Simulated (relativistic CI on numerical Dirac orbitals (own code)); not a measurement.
The 37-electron sequence from Ir⁴⁰⁺ to Cm⁵⁹⁺

Computed by Dirac-Coulomb-Breit CI, orbitals from a KLI potential per configuration, QED by a radiative potential, unscaled Slater integrals (own radial code, finite nucleus).

Configurations in the expansion (outside the closed core [Ar] 3d10): 4s2.4p6.4d, 4s2.4p6.5s, 4s2.4p5.4d2, 4s2.4p6.4f, 4s.4p6.4d2, 4s2.4p5.4d.4f, 4s2.4p6.5p. Double excitations out of closed p, d and f shells are left out; levels of such configurations are missing from the list, as are those of other unlisted configurations, and high levels can miss mixing partners.

Energies above each ion's lowest level, in eV. Levels are followed by their leading LS label, which can pass from one level to another where the coupling changes.

```
  Ion  4s2.4p6.4d 2D_3/2  4s2.4p6.4d 2D_5/2  4s2.4p5.4d2 4D°_3/2  4s2.4p5.4d2 4D°_1/2  4s2.4p5.4d2 4F°_5/2  4s2.4p5.4d2 4D°_5/2  4s2.4p5.4d2 4G°_9/2
Ir⁴⁰⁺                  0              23.73               163.46               163.72               167.22               184.33               187.85
Pt⁴¹⁺                  0              25.45               167.15               167.51               171.01               189.65               193.23
Au⁴²⁺                  0             27.262               170.86               171.32                174.8               195.08               198.72
Hg⁴³⁺                  0             29.169               174.57               175.14                178.6               200.61               204.31
Tl⁴⁴⁺                  0             31.175               178.29               178.97               182.42               206.25                  210
Pb⁴⁵⁺                  0             33.281               182.02               182.81               186.24                  212               215.82
Bi⁴⁶⁺                  0             35.493               185.76               186.67               190.08               217.87               221.74
At⁴⁸⁺                  0             40.246               193.28               194.43               197.79               229.98               233.96
Rn⁴⁹⁺                  0             42.795               197.06               198.33               201.67               236.22               240.26
Fr⁵⁰⁺                  ?                  ?                    ?                    ?                    ?                    ?                    ?
Ra⁵¹⁺                  0             48.257               204.66               206.17               209.45               249.11               253.26
Ac⁵²⁺                  0             51.177               208.47               210.11               213.37               255.76               259.97
Th⁵³⁺                  0             54.229                212.3               214.07                217.3               262.56               266.82
Pa⁵⁴⁺                  0             57.416               216.14               218.05               221.24               269.51               273.82
Cm⁵⁹⁺                  0             75.541               235.57               238.14               241.15               306.66               311.23
```

Problem. Fill in the row of Fr⁵⁰⁺.

Solution. 4s2.4p6.4d 2D_3/2 0, 4s2.4p6.4d 2D_5/2 45.464, 4s2.4p5.4d2 4D°_3/2 200.85, 4s2.4p5.4d2 4D°_1/2 202.24, 4s2.4p5.4d2 4F°_5/2 205.55, 4s2.4p5.4d2 4D°_5/2 242.6, 4s2.4p5.4d2 4G°_9/2 246.69 (eV).

The lowest level keeps the configuration 4s2.4p6.4d and J = 3/2 throughout.

Between Z = 89 and 96 the energy of 4s2.4p6.4d 2D_5/2 follows a local power law Z^5.1. For orientation: electrostatic splittings inside a shell grow about linearly with the screened charge, excitations that change n as its square, and fine structure as its fourth power; written in Z itself the exponents are larger, since the screened charge grows faster in proportion.

Cost: 15 timed runs behind this took 0.48 to 0.52 s of wall time each (median 0.5 s), on one thread of AMD EPYC 7R43 (Zen 3). The hosts were shared, so the times are rough.
